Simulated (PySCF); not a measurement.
Worked example: entropy of an ideal gas

Al(F)2(OH)(NH3) (AlF₂H₄NO), SMILES N.[F][Al]([OH])[F] (of its parts, which are bonded in the computed structure), neutral, multiplicity 1.

Geometry: PBE-D3(BJ)/def2-SVP. Other conformers were not sampled.

PBE-D3(BJ)/def2-SVP (PySCF) gives the harmonic wavenumbers 117, 131, 153, 194, 240, 253, 274, 482, 603, 613, 619, 680, 881, 890, 1150, 1565, 1569, 3383, 3507, 3517, 3834 cm⁻¹ and the rotational temperatures 0.1609, 0.1542, 0.1495 K. The molar mass is 99.02 g/mol, the symmetry number 1, the spin multiplicity 1.

Work out the entropy at 298.15 K and 1 atm in the rigid-rotor, harmonic-oscillator model.


Translation (Sackur–Tetrode at 1 atm): S = R[1.5 ln M + 2.5 ln T − 1.16487] = 166.1 J/(mol K).
Rotation: q = (√π/σ) T^1.5/√(θA θB θC) = 150000, S = R[ln q + 3/2] = 111.6 J/(mol K).
Vibration: with u = 1.4388 ν/T, each mode gives R[u/(e^u − 1) − ln(1 − e^−u)]:
```tsv
ν (cm⁻¹)	modes	u	S (J/(mol K))
117	1	0.56	13.18
131	1	0.63	12.26
153	1	0.74	11.02
194	1	0.94	9.16
240	1	1.16	7.54
253	1	1.22	7.15
274	1	1.32	6.57
482	1	2.33	2.95
603	1	2.91	1.86
613	1	2.96	1.79
619	1	2.99	1.75
680	1	3.28	1.38
881	1	4.25	0.63
890	1	4.29	0.61
1150	1	5.55	0.21
1565	1	7.55	0.04
1569	1	7.57	0.04
```
The stiffer modes add less than 0.005 each. Sum 78.1 J/(mol K).
Spin: R ln 1 = 0.0 J/(mol K).
Total 355.8 J/(mol K); the program's own thermochemistry gives 355.9. Translation makes up 47 % and vibration 22 %. Anharmonicity, hindered rotation and orbital degeneracy are left out.
